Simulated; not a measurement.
A nudged elastic band was laid between two geometries of CH$_{3}$NSSi (7 atoms, charge 0, multiplicity 1).

Theory: RKS PBE0-D4/def2-SVP.

```
movable images  : 7
climbing image  : yes
spring          : 5.0 eV/Å²
optimiser       : quadratic models (default)
start path      : through a guess of the saddle point
force threshold : 0.05 eV/Å
iteration limit : 60
end points      : relaxed
```

First end point:

```xyz
7
Properties=species:S:1:pos:R:3
S -0.881 1.114 -1.718
C -0.269 0.214 -0.377
N -0.821 -0.559 0.485
Si 0.956 -0.411 0.773
H -2.173 0.732 -1.554
H 1.420 0.400 1.924
H 1.829 -1.557 0.422
```

Last end point:

```xyz
7
Properties=species:S:1:pos:R:3
S -1.760 0.634 -1.326
C -0.649 -0.028 -0.163
N -0.860 -0.825 0.815
Si 0.883 -0.375 0.706
H -0.831 1.346 -1.995
H 1.433 0.567 1.711
H 1.845 -1.387 0.207
```

(1) What changes between the two ends?

(2) What energy profile does the band end with?

(3) What is the geometry of the highest image?

(4) What are the harmonic wavenumbers there?

The band took 6 iterations and roughly 110 core-seconds.

## Answers

(1) No bond is made or broken. The dihedral H5–S1–C2–N3 goes from 0 to 180°.

(2) The forces met the threshold. The highest image is number 4 of 0 to 8, 0.41 eV above the first end and 0.36 eV above the last; the last end lies 0.05 eV above the first. A vibrational analysis at the climbing image gives one clearly imaginary mode, 368i cm⁻¹: a first-order saddle point.

```tsv
image	path coordinate (Å)	energy (eV)	dihedral H5–S1–C2–N3 (°)
0	0.00	0.00	0
1	0.37	0.05	13
2	0.74	0.18	33
3	1.11	0.34	60
4	1.48	0.41	89
5	1.85	0.34	117
6	2.22	0.21	141
7	2.59	0.09	162
8	2.96	0.05	180
```

(3) 
```xyz
7
Properties=species:S:1:pos:R:3
S -1.198 0.545 -1.903
C -0.377 -0.085 -0.447
N -0.776 -0.899 0.441
Si 0.953 -0.372 0.731
H -1.747 1.587 -1.242
H 1.197 0.540 1.876
H 2.010 -1.384 0.497
```

(4) 368i, 277, 283, 471, 561, 572, 649, 706, 875, 951, 1031, 1673, 2276, 2299, 2714 cm⁻¹.

Run time: 110 s on 1 thread of Intel(R) Xeon(R) Processor @ 2.70GHz (shared host), peak memory 0.16 GiB.
